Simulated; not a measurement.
The numbers below are computed, except where a source is named.
Ho+, configuration [Kr] 4d10 4f11 5s1 5p6 6s1 6p1 (not the ground configuration). Code: a radial shooting solver on a logarithmic mesh with Libxc functionals. Model: scalar-relativistic Kohn-Sham, Wu-Cohen GGA, spin-polarised, spherical densities, finite nucleus; open shells are filled with parallel spins first (spin-orbit coupling, left out, can overturn this in heavy ions); Fermi nuclear charge, rms radius 5.2022 fm.

X-ray form factor f0, the Fourier transform of the density (f0(0) = 66):

sin(theta)/lambda (1/angstrom)  f0 (electrons)
0.05                                    64.862
0.1                                     62.173
0.15                                    58.998
0.2                                     55.734
0.25                                    52.434
0.3                                     49.167
0.4                                     43.119
0.5                                     37.997
0.6                                     33.703
0.8                                     26.937
1                                       22.129
1.25                                    18.274
1.5                                     15.853
2                                       12.332

Run time: the run behind this took 0.35 s of wall time on one thread (processor not recorded).
